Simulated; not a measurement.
Series SiHMe2X: PBE-D4/def2-TZVP single points on relaxed structures, gas phase. Core potentials for I, no spin–orbit coupling. Binding counts from free atoms in the multiplicity of their measured ground term, without zero-point energy. A dash marks a value that wasn't run or was left out as unsound. The structures are stationary points that may keep the symmetry of their start. Remarks come from the PBE and PBE0 runs and from stability tests at other levels; not every state was tested. HOMO above LUMO (over both spins in singlets and doublets, within one spin in higher multiplets; at PBE or PBE0), or a gap under 0.15 eV within one spin, warns that the state may not be the lowest or that an electron is smeared out.

```
                 species  atoms    state            geometry  HOMO (eV)  LUMO (eV)  gap (eV)  vertical IE (eV)  vertical triplet (eV)  binding per atom (eV)  point group (within 0.1 Å)                                                                                                                                                                     remarks
     SiHMe2Cl (C2H7ClSi)     11  singlet  r2SCAN-D4/def2-SVP      -7.17      -0.04      7.13                 –                      –                   3.77                          Cs  gap within one spin near zero at PBE or PBE0 (+1 doublet), HOMO above LUMO (+1 doublet), gap within one spin near zero at PBE or PBE0 (triplet), HOMO above LUMO (triplet)
     SiHMe2Br (C2H7BrSi)     11  singlet  r2SCAN-D4/def2-SVP      -6.81      -0.41      6.40                 –                      –                   3.72                          Cs  gap within one spin near zero at PBE or PBE0 (+1 doublet), HOMO above LUMO (+1 doublet), gap within one spin near zero at PBE or PBE0 (triplet), HOMO above LUMO (triplet)
       SiHMe2I (C2H7ISi)     11  singlet     PBE-D4/def2-SVP      -6.25      -1.07      5.17              9.26                   5.23                   3.66                          Cs                                                           gap within one spin near zero at PBE or PBE0 (+1 doublet), gap within one spin near zero at PBE or PBE0 (triplet)
       SiHMe2F (C2H7FSi)     11  singlet     PBE-D4/def2-SVP      -7.49       0.07      7.56                 –                      –                   3.94                          Cs  gap within one spin near zero at PBE or PBE0 (+1 doublet), HOMO above LUMO (+1 doublet), gap within one spin near zero at PBE or PBE0 (triplet), HOMO above LUMO (triplet)
 SiHMe2(SiH3) (C2H10Si2)     14  singlet     PBE-D4/def2-SVP      -6.64      -0.46      6.18              9.47                   5.75                   3.54                           –                                                                                                                                                                           –
 SiHMe2(NMe2) (C4H13NSi)     19  singlet     PBE-D4/def2-SVP      -4.77       0.17      4.94              7.77                   5.29                   3.93                           –                                                                                                                                                                           –
   SiHMe2(nBu) (C6H16Si)     23  singlet     PBE-D4/def2-SVP      -6.67       0.24      6.91              9.33                      –                   4.03                           –                                                                                                                   gap within one spin near zero at PBE or PBE0 (+1 doublet)
SiHMe2(NiPr2) (C8H21NSi)     31  singlet  r2SCAN-D4/def2-SVP      -4.64       0.08      4.72              7.36                   5.24                   4.09                          Cs                                                                                                                                                                           –
```

Problem. Estimate the rows for SiHMe2(SiMe3) (C5H16Si2) (singlet, r2SCAN-D4/def2-SVP geometry); SiHMe2(OSiMe3) (C5H16OSi2) (singlet, r2SCAN-D4/def2-SVP geometry); SiHMe2(N(SiMe3)2) (C8H25NSi3) (singlet, r2SCAN-D4/def2-SVP geometry).

Solution. 
```tsv
species	atoms	state	geometry	HOMO (eV)	LUMO (eV)	gap (eV)	vertical IE (eV)	vertical triplet (eV)	binding per atom (eV)	point group (within 0.1 Å)	remarks
SiHMe2(SiMe3) (C5H16Si2)	23	singlet	r2SCAN-D4/def2-SVP	-5.90	-0.16	5.74	8.51	5.45	3.90	–	gap within one spin near zero at PBE or PBE0 (triplet)
SiHMe2(OSiMe3) (C5H16OSi2)	24	singlet	r2SCAN-D4/def2-SVP	-6.45	0.04	6.49	–	–	4.05	–	gap within one spin near zero at PBE or PBE0 (+1 doublet), HOMO above LUMO (+1 doublet), gap within one spin near zero at PBE or PBE0 (triplet)
SiHMe2(N(SiMe3)2) (C8H25NSi3)	37	singlet	r2SCAN-D4/def2-SVP	-5.55	-0.09	5.46	7.90	5.73	4.03	–	–
```

The gap (eV) runs from 4.72 (SiHMe2(NiPr2)) to 7.56 (SiHMe2F). The vertical IE (eV) runs from 7.36 (SiHMe2(NiPr2)) to 9.47 (SiHMe2(SiH3)). The vertical triplet (eV) runs from 5.23 (SiHMe2I) to 5.75 (SiHMe2(SiH3)).

Run times: 48 of the runs behind this (inputs of 11 to 37 atoms) took 1.2 to 66 s of wall time each (median 7 s), on 2 to 4 threads of various AMD EPYC, Arm Neoverse and Intel Xeon processors, plus one NVIDIA H100 GPU for 14 of the runs. For example: PBE-D4/def2-TZVP single point (26 runs, 11 to 37 atoms), 1.2 to 64 s each on 2 to 4 threads, plus one NVIDIA H100 GPU for 8 of the runs; PBE-D4/def2-SVP relaxation (5 runs, 11 to 23 atoms), 4 to 52 s each on 2 to 4 threads, plus one NVIDIA H100 GPU for one of the runs; r2SCAN-D4/def2-SVP relaxation (6 runs, 11 to 37 atoms), 7 to 66 s each on 2 to 4 threads, plus one NVIDIA H100 GPU for 2 of the runs. Launch command of the longest: `dft run in.yaml --threads 2 --pin off --events-out ev --progress --plain --max-ram 32768MiB --backend cuda --devices 0, --max-vram 18GiB`. The times give a sense of scale, and aren't a controlled comparison. The hosts and some GPUs were shared with other jobs. The program was a development build.
